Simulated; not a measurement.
Reactions of `C[SiH](F)CF`.

Program: an electronic-structure code. Geometries: PBE0-D4/def2-TZVP. ΔE: electronic, gas phase. CCSD(T)/CBS adds triple-zeta CCSD(T) − MP2 to the extrapolated MP2 energy (def2 sets, frozen cores). This one scheme is used for every species. Open shells (•) are unrestricted, without spin–orbit coupling. Each species was taken in one conformer, which may not be the lowest.

```
                                                      reaction  HF/CBS(def2) (eV)  CCSD(T)/CBS(def2) (eV)
                    `C[SiH](F)CF` → difluoromethane + `C[SiH]`               4.04                    4.24
               `C[SiH](F)CF` + SiH₄ → `C[SiH]([SiH3])CF` + H–F               1.86                    1.45
            `C[SiH](F)CF` + PH₃ → `C[SiH](F)P` + fluoromethane              -0.31                   -0.37
              `C[SiH](F)CF` → `C[SiH](F)F` + `[CH2]` (triplet)               0.58                    2.12
                 `C[SiH](F)CF` + `CCl` → `FC[SiH](F)CCl` + CH₄               0.13                    0.04
          `C[SiH](F)CF` + `N[SiH3]` → `N[SiH2]CF` + `C[SiH2]F`               0.00                    0.00
                     `C[SiH](F)CF` + H₂S → `C[SiH](S)CF` + H–F               1.07                    0.76
      `C[SiH](F)CF` + ethanol → `CCO[SiH](C)F` + fluoromethane              -1.55                   -1.39
                        `C[SiH](F)CF` → `[CH2]F`• + `C[SiH]F`•               2.81                    3.97
`C[SiH](F)CF` + `C[Si](O)(O)F` → `CO[Si](C)(O)F` + `FC[SiH2]F`               0.98                    1.16
```

Largest T1 diagnostic: 0.015, for `[CH2]F`•.

Wall-clock times of runs on species here (2 to 15 atoms): PBE0-D4/def2-TZVP relaxation (26 runs), 0.6 to 98 s each on 2 to 4 threads, plus one NVIDIA H100 GPU for 3 of the runs; PBE0-D4/def2-TZVP vibrational analysis (22 runs), 1.2 s to 3.5 min each on 2 to 4 threads, plus one NVIDIA H100 GPU for one of the runs. They ran on various AMD EPYC, Arm Neoverse and Intel Xeon processors (where recorded). Some hosts and some GPUs were shared with other jobs. The program was a development build.
